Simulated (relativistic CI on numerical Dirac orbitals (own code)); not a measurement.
## One change at a time: Bh¹⁰⁰⁺

Base calculation: Dirac-Coulomb-Breit CI, KLI orbitals optimised for each configuration, a model potential for QED, unscaled Slater integrals.

Configuration list (outside the closed core 1s2): 2s²2p³, 2s2p⁴, 2p⁵, 2s²2p²3s, 2s²2p²3p, 2s²2p²3d, 2p⁴3s, 2p⁴3p, 2s2p³3s, 2p⁴3d, 2s2p³3p, 2s²2p²4s, 2s²2p²4p, 2s2p³3d, 2s²2p²4d, 2s²2p3s². Levels of other configurations are missing.

The lowest level and the first level of each name with at least 55 % of one term (blank where a level has no safe partner in the second run):

| Level | Base (eV) | Shift (eV) |
| --- | --- | --- |
| 2s²2p³ ²P°3/2 | 0.0 | 0.0 |
| 2s²2p³ ⁴S°3/2 | 8633.2 | +5.8 |
| 2s²2p³ ²D°5/2 | 8647.7 | +1.1 |
| 2s²2p³ ²P°1/2 | 8753.0 | -5.1 |
| 2s2p⁴ ⁴P5/2 | 9262.6 | +8.7 |
| 2s2p⁴ ²S1/2 | 9451.2 | -6.5 |
| 2s2p⁴ ⁴P3/2 | 17968.4 | +11.6 |
| 2s2p⁴ ²D5/2 | 18007.0 | +3.8 |
| 2s2p⁴ ²D3/2 | 18145.9 | -7.7 |
| 2s2p⁴ ²P1/2 | 18147.6 | -6.1 |
| 2p⁵ ²P°3/2 | 18843.4 | -0.6 |
| 2s²2p²3s ⁴P3/2 | 26329.8 | +4.7 |
| 2s²2p²3s ²D5/2 | 26341.9 | +0.6 |
| 2s²2p²3s ²P1/2 | 26346.3 | +2.8 |

At this charge energies of transitions that change n are usually good to better than 1 %, and those within a shell (Δn = 0) to a few per cent.

One thing was changed in a second run, which moved the levels as shown. Which?
A. valence Slater integrals scaled by 0.9
B. QED terms removed
C. only the first 3 configurations
D. configuration mixing switched off
E. Breit term removed

A. Valence Slater integrals scaled by 0.9. Scaling acts on the splittings between terms and on the mixing, and leaves the fine structure of pure LS terms nearly alone; in jj coupling it moves the levels of one term differently.

LS names give the leading component of a level, which can be under half, so a name can repeat, a term be missing and a line seem to break the LS rules.

Timing: of two timed runs behind this, the shorter took 0.58 s of wall time and the longer 0.7 s, on one thread (processor not recorded).
